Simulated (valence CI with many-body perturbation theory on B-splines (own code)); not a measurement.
Energy levels of Th82+

Calculated by relativistic CI+MBPT: six valence electrons over a frozen Dirac-Fock core [He], a basis of 9 s, 9 p, 8 d, 6 f, 3 g, 1 h functions for each j, with the one-electron correlation potential Σ1 (screened to all orders), the two-electron term Σ2, the three-electron term Σ3, Breit, model QED; selected single and double excitations, second order for the rest, scaled by the run's own slope (own B-spline code, finite nucleus).

No measured spectrum was set against this ion. As an estimate, large intervals hold to a few tenths of a per cent, small ones and those within an open d or f shell to about a per cent. Among the levels kept, up to 1900 cm⁻¹ of a level comes from second order outside the variational space, and about a tenth of that is noise between levels of different J, which matters for small intervals.

Levels 1 to 45 of 50, with energies above the lowest level, (2s^2 2p1/2^2 2p3/2^2) J=2. "Leading %" is the weight of the configuration and term that name the level; weights of strongly mixed levels are sums over their largest components and can fall short, so below about 35 % the name and the second component can differ from the true leading terms, or belong to a minority configuration. In the jj column 3d3/2^4 stands for four electrons in 3d with j = 3/2. Lifetimes count E1, E2, E3, M1 and M2 decay at the calculated energies, and are blank where another channel may lead or the interval is too uncertain; long ones can be off by a factor of two.

```tsv
No.	Configuration	Term	J	E (× 10³ cm⁻¹)	Leading %	Second component	Lifetime	Leading jj
1	2s2.2p4	3P	2	0.00	67	33 % 2s2.2p4 1D		2s^2 2p1/2^2 2p3/2^2 (100 %)
2	2s2.2p4	1S	0	665.18	66	34 % 2s2.2p4 3P	6.08 ms	2s^2 2p1/2^2 2p3/2^2 (100 %)
3	2s2.2p4	3P	1	28559	100		2.23 ps	2s^2 2p1/2 2p3/2^3 (100 %)
4	2s2.2p4	1D	2	28699	67	33 % 2s2.2p4 3P	5.03 ps	2s^2 2p1/2 2p3/2^3 (100 %)
5	2s.2p5	3P°	2	33074	100		13.8 fs	2s 2p1/2^2 2p3/2^3 (100 %)
6	2s.2p5	1P°	1	33984	65	35 % 2s.2p5 3P°	5.68 fs	2s 2p1/2^2 2p3/2^3 (100 %)
7	2s2.2p4	3P	0	57632	66	34 % 2s2.2p4 1S	731 fs	2s^2 2p3/2^4 (100 %)
8	2s.2p5	3P°	0	61789	100		6.90 fs	2s 2p1/2 2p3/2^4 (100 %)
9	2s.2p5	3P°	1	62135	65	35 % 2s.2p5 1P°	6.61 fs	2s 2p1/2 2p3/2^4 (100 %)
10	2p6	1S	0	67442	100		3.43 fs	2p1/2^2 2p3/2^4 (100 %)
11	2s2.2p3.3s	3P°	2	102820	49	23 % 2s2.2p3.3s 5S°	3.15 fs	2s^2 2p1/2^2 2p3/2 3s (100 %)
12	2s2.2p3.3s	1P°	1	102910	33	28 % 2s2.2p3.3s 3D°	1.36 fs	2s^2 2p1/2^2 2p3/2 3s (100 %)
13	2s2.2p3.3p	3P	1	104180	33	19 % 2s2.2p3.3p 5P	203 fs	2s^2 2p1/2^2 2p3/2 3p1/2 (100 %)
14	2s2.2p3.3p	3D	2	104190	26	20 % 2s2.2p3.3p 3F	126 fs	2s^2 2p1/2^2 2p3/2 3p1/2 (100 %)
15	2s2.2p3.3p	3D	3	112400	51	23 % 2s2.2p3.3p 5P	67.6 fs	2s^2 2p1/2^2 2p3/2 3p3/2 (100 %)
16	2s2.2p3.3p	3P	1	112410	34	27 % 2s2.2p3.3p 1P	68.2 fs	2s^2 2p1/2^2 2p3/2 3p3/2 (100 %)
17	2s2.2p3.3p	3P	2	112720	46	17 % 2s2.2p3.3p 1D	70.3 fs	2s^2 2p1/2^2 2p3/2 3p3/2 (100 %)
18	2s2.2p3.3p	3P	0	113000	68	32 % 2s2.2p3.3p 1S	44.0 fs	2s^2 2p1/2^2 2p3/2 3p3/2 (100 %)
19	2s2.2p3.3d	3D°	2	113640	33	19 % 2s2.2p3.3d 3F°	2.68 fs	2s^2 2p1/2^2 2p3/2 3d3/2 (100 %)
20	2s2.2p3.3d	3F°	3	113720	27	22 % 2s2.2p3.3d 3G°	7.66 fs	2s^2 2p1/2^2 2p3/2 3d3/2 (100 %)
21	2s2.2p3.3d	3D°	1	113770	36	27 % 2s2.2p3.3d 3P°	1.06 fs	2s^2 2p1/2^2 2p3/2 3d3/2 (100 %)
22	2s2.2p3.3d	3P°	0	113830	66	23 % 2s2.2p3.3d 5D°	125 fs	2s^2 2p1/2^2 2p3/2 3d3/2 (100 %)
23	2s2.2p3.3d	3F°	4	115560	52	23 % 2s2.2p3.3d 5D°	1.36 ps	2s^2 2p1/2^2 2p3/2 3d5/2 (100 %)
24	2s2.2p3.3d	3D°	2	115680	34	22 % 2s2.2p3.3d 1D°	429 as	2s^2 2p1/2^2 2p3/2 3d5/2 (100 %)
25	2s2.2p3.3d	3D°	3	115830	49	15 % 2s2.2p3.3d 1F°	191 as	2s^2 2p1/2^2 2p3/2 3d5/2 (100 %)
26	2s2.2p3.3d	3D°	1	115980	31	30 % 2s2.2p3.3d 1P°	283 as	2s^2 2p1/2^2 2p3/2 3d5/2 (100 %)
27	2s2.2p3.3s	5S°	2	131260	55	35 % 2s2.2p3.3s 3D°	6.00 fs	2s^2 2p1/2 2p3/2^2 3s (100 %)
28	2s2.2p3.3s	3S°	1	131390	56	44 % 2s2.2p3.3s 3D°	1.32 fs	2s^2 2p1/2 2p3/2^2 3s (100 %)
29	2s2.2p3.3s	3D°	3	131450	100		4.59 fs	2s^2 2p1/2 2p3/2^2 3s (100 %)
30	2s2.2p3.3s	1D°	2	131550	68	31 % 2s2.2p3.3s 3D°	1.43 fs	2s^2 2p1/2 2p3/2^2 3s (100 %)
31	2s2.2p3.3s	3P°	0	132070	100		3.08 fs	2s^2 2p1/2 2p3/2^2 3s (100 %)
32	2s2.2p3.3s	3P°	1	132100	67	33 % 2s2.2p3.3s 1P°	2.30 fs	2s^2 2p1/2 2p3/2^2 3s (100 %)
33	2s2.2p3.3p	5P	1	132580	46	22 % 2s2.2p3.3p 3D	345 fs	2s^2 2p1/2 2p3/2^2 3p1/2 (100 %)
34	2s2.2p3.3p	3F	2	132640	34	20 % 2s2.2p3.3p 5P	210 fs	2s^2 2p1/2 2p3/2^2 3p1/2 (100 %)
35	2s2.2p3.3p	3F	3	132760	44	33 % 2s2.2p3.3p 1F	158 fs	2s^2 2p1/2 2p3/2^2 3p1/2 (100 %)
36	2s2.2p3.3p	3P	2	133260	49	22 % 2s2.2p3.3p 1D	123 fs	2s^2 2p1/2 2p3/2^2 3p1/2 (99 %)
37	2s2.2p3.3p	3D	1	133360	74	22 % 2s2.2p3.3p 1P	191 fs	2s^2 2p1/2 2p3/2^2 3p1/2 (100 %)
38	2s2.2p3.3p	3P	0	133920	66	34 % 2s2.2p3.3p 1S	125 fs	2s^2 2p1/2 2p3/2^2 3p1/2 (100 %)
39	2s.2p4.3s	5P	3	135170	68	32 % 2s.2p4.3s 3D	7.76 fs	2s 2p1/2^2 2p3/2^2 3s (100 %)
40	2s.2p4.3s	3P	2	135500	58	19 % 2s.2p4.3s 3D	1.52 fs	2s 2p1/2^2 2p3/2^2 3s (100 %)
41	2s.2p4.3s	3S	1	136360	66	20 % 2s.2p4.3s 5P	2.50 fs	2s 2p1/2^2 2p3/2^2 3s (100 %)
42	2s.2p4.3s	1P	1	136440	35	34 % 2s.2p4.3s 3D	1.25 fs	2s 2p1/2^2 2p3/2^2 3s (100 %)
43	2s.2p4.3s	3P	2	136520	58	19 % 2s.2p4.3s 1D	3.98 fs	2s 2p1/2^2 2p3/2^2 3s (100 %)
44	2s.2p4.3p	3D°	3	136600	41	23 % 2s.2p4.3p 5D°	825 as	2s 2p1/2^2 2p3/2^2 3p1/2 (100 %)
45	2s.2p4.3p	5P°	2	136610	29	18 % 2s.2p4.3p 5S°	1.97 fs	2s 2p1/2^2 2p3/2^2 3p1/2 (100 %)
```

The ionisation energy to 2s2.2p3 2P°_3/2 of the next ion comes out as 24939 eV (NIST: 24940 ± 170 eV (theoretical)). All 50 levels together are meant to be complete up to 138590 × 10³ cm⁻¹.

The run behind this took 4.5 min (wall time) on one thread of Intel Xeon at 2.3 GHz. The host was shared with other jobs, which can slow a run.
